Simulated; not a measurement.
`C#CCS(=O)(=O)c1ccccc1` + H₂ → `CS(=O)(=O)c1ccccc1` + acetylene  (hydrogenolysis of a C–C bond)

Computed with an electronic-structure code on PBE0-D4/def2-TZVP structures; ΔE is electronic, products minus reactants. CBS: MP2 limit from def2 TZ/QZ plus the TZ coupled-cluster correction, frozen cores. This one scheme is used for every species. DFT in def2-TZVPP. B3LYP here is the variant with VWN-RPA as its local correlation; programs differ in this. One conformer a species, not always the lowest.

`C#CCS(=O)(=O)c1ccccc1`:

Cartesian coordinates in Å:
```
C -1.947 0.181 -2.603
C -1.343 1.023 -2.000
C -0.609 2.020 -1.263
S 1.018 1.463 -0.706
O 1.745 1.009 -1.855
O 1.521 2.528 0.117
C 0.658 0.077 0.320
C 0.403 0.282 1.668
C 0.109 -0.810 2.467
C 0.075 -2.084 1.917
C 0.340 -2.276 0.568
C 0.635 -1.192 -0.242
H -2.484 -0.562 -3.143
H -1.145 2.352 -0.371
H -0.377 2.897 -1.875
H 0.458 1.283 2.078
H -0.085 -0.668 3.524
H -0.152 -2.936 2.547
H 0.322 -3.274 0.147
H 0.858 -1.314 -1.294
```

H₂:

Z-matrix (Å, degrees):
```
H
H 1 0.746
```

`CS(=O)(=O)c1ccccc1`:

Cartesian coordinates in Å:
```
C -0.225 -0.033 -2.663
S 0.790 0.878 -1.532
O 2.152 0.474 -1.750
O 0.411 2.260 -1.625
C 0.283 0.272 0.051
C -0.753 0.907 0.719
C -1.152 0.424 1.955
C -0.516 -0.678 2.508
C 0.526 -1.300 1.834
C 0.933 -0.824 0.598
H -1.272 0.189 -2.465
H -0.018 -1.096 -2.556
H 0.056 0.311 -3.660
H -1.218 1.781 0.278
H -1.956 0.915 2.492
H -0.829 -1.051 3.476
H 1.029 -2.151 2.276
H 1.759 -1.277 0.063
```

`C#C`:

```xyz
4

C     0.138   -0.475   -0.337
C    -0.138    0.475    0.337
H     0.382   -1.320   -0.937
H    -0.382    1.320    0.937
```

(1) Is it downhill or uphill in electronic energy at CCSD(T)/CBS, and by how much? (Best estimate.)

(2) What do these levels give: LDA (SPW92), B3LYP-D4, BHLYP-D4, CAM-B3LYP-D4, B2PLYP, BLYP, r2SCAN, PBE0, B3LYP, RPA@PBE/def2-TZVPP, HF/CBS(def2), MP2/CBS(def2)? (Best estimate.)

Largest T1 diagnostic among the species: 0.014.

## Answers

(1) Computed: Downhill: ΔE = -0.52 eV.

(2) The calculation gave: LDA (SPW92) -0.35, B3LYP-D4 -0.45, BHLYP-D4 -0.53, CAM-B3LYP-D4 -0.51, B2PLYP -0.55, BLYP -0.58, r2SCAN -0.47, PBE0 -0.53, B3LYP -0.60, RPA@PBE/def2-TZVPP -0.50, HF/CBS(def2) -0.80, MP2/CBS(def2) -0.41 eV.

At CCSD(T), def2-SVP lies +0.06 eV from the extrapolated value and def2-TZVPP +0.01 eV. From BLYP to BHLYP (50 % exact exchange), in def2-TZVPP and without D4, ΔE moves by −0.08 eV. The D4 term adds +0.15 eV with B3LYP and +0.09 eV with PBE0; it sums over pairs of atoms, weighted by their polarisabilities, and B3LYP, whose exchange is more repulsive, gets the larger term.

Wall times of runs on species here (2 to 20 atoms): BHLYP-D4/def2-TZVPP single point (4 runs), 0.1 to 2.6 s each on 2 to 4 threads, plus one NVIDIA H100 GPU for 2 of the runs; CCSD(T)/def2-SVP single point (4 runs), 0.1 to 7.5 s each on 2 to 4 threads, plus one NVIDIA H100 GPU for 2 of the runs; PBE0-D4/def2-TZVP vibrational analysis (2 runs), 0.15 to 6 s each on 2 threads; CCSD(T)/def2-TZVPP single point (4 runs), 0.1 to 81 s each on 2 to 4 threads, plus one NVIDIA H100 GPU for 2 of the runs. The processor was AMD EPYC 7R13 (where recorded). Some hosts and some GPUs were shared, and the program was a development build.
